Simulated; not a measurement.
A set of 12 reactions (isomerisation), with CCSD(T)/CBS values in kJ/mol:

```tsv
reaction	ΔE
`O[SiH2]B(F)F` → `B[Si](O)(F)F`	-18.1
`C=C(C)C=O` → `C=CC(=C)O`	33.3
`O[CH2][GeH2][SiH3]` → `O[CH]([SiH3])[GeH3]`	26.8
`FCC(F)CF` → `CC(F)(F)CF`	-57.0
`C=COCOC` → `CCC(=O)OC`	-166.4
`C[Si@H]1C[Si@@H]1[SiH3]` → `[SiH3]CC1[SiH2][SiH2]1`	23.3
`CC1(O)C=NC1` → `O=C1CCCN1`	-199.8
`CC1[SiH2]S1` → `C=CS[SiH3]`	27.5
`N[CH2][Zn][SiH3]` → `N[CH]([SiH3])[ZnH]`	24.4
`C/C=C\C[SiH3]` → `C1CC[SiH2]C1`	-86.1
`FC1NCN1` → `N/C=C(\N)F`	-48.2
`C=C(C)C=O` → `C=C=CCO`	117.2
```

Program: an electronic-structure code. Geometries: PBE0-D4/def2-TZVP. ΔE: electronic, gas phase. CCSD(T)/CBS is the MP2 limit (def2-TZVPP, def2-QZVPP) plus CCSD(T) − MP2 in def2-TZVPP, frozen cores. Double bonds are as drawn, so ΔE can hold a change between cis and trans. DFT in def2-TZVPP. B3LYP here is the variant with VWN-RPA as its local correlation; programs differ in this. For Ge outer-core shells are correlated without core-valence functions, which leaves a few kJ/mol of doubt a bond. Scalar relativity is left out up to krypton. One conformer a species, not always the lowest.

**Question.** Give the mean, mean absolute and largest difference (level minus CCSD(T)/CBS, kJ/mol) for: PBE-D4, PBE0-D4, B3LYP-D4, ωB97X-V, B2PLYP, PBE, r2SCAN, MP2/def2-TZVPP, CCSD/def2-TZVPP, CCSD(T)/def2-TZVPP, SCS-MP2/def2-QZVPP, HF/CBS(def2), MP2/CBS(def2), CCSD/CBS(def2). (Best estimate.)

**Answer.** Computed: 
```
             level  mean  mean absolute  largest
            PBE-D4   4.1            8.9     28.0
           PBE0-D4   1.7            8.4    -23.0
          B3LYP-D4  -0.6            7.0    -18.0
           ωB97X-V  -0.2            7.0    -15.3
            B2PLYP  -0.2            5.8    -15.0
               PBE   4.7            9.9     29.0
            r2SCAN  -0.3            7.3    -24.6
    MP2/def2-TZVPP  -0.6            6.1     -9.9
   CCSD/def2-TZVPP   0.0            3.3    -10.0
CCSD(T)/def2-TZVPP   1.1            2.6      7.4
SCS-MP2/def2-QZVPP  -0.9            4.5    -12.4
      HF/CBS(def2)  -5.1           13.5    -47.2
     MP2/CBS(def2)  -1.7            5.0     11.7
    CCSD/CBS(def2)  -1.1            2.1     -8.3
```

The largest T1 diagnostic in the set is 0.014, for `N[CH]([SiH3])[ZnH]` (customary mark 0.02).

CCSD(T)/CBS is a level of theory with its own doubt, and the functionals carry their triple-zeta basis error, so these figures describe this set and don't rank the functionals.

Wall-clock times of runs on species here (8 to 15 atoms): PBE-D4/def2-TZVPP single point (23 runs), 1.6 to 4.7 s each on 2 to 4 threads, plus one NVIDIA H100 GPU for 3 of the runs; B3LYP-D4/def2-TZVPP single point (23 runs), 2.3 to 9.5 s each on 2 to 4 threads, plus one NVIDIA H100 GPU for 3 of the runs; PBE0-D4/def2-TZVP relaxation (23 runs), 10 s to 1.8 min each on 2 to 4 threads, plus one NVIDIA H100 GPU for 5 of the runs; PBE0-D4/def2-TZVP vibrational analysis (11 runs), 91 s to 3.6 min each on 2 to 4 threads, plus one NVIDIA H100 GPU for one of the runs. They ran on various AMD EPYC, Arm Neoverse and Intel Xeon processors (where recorded). Some hosts and some GPUs were shared with other jobs. The program was a development build.
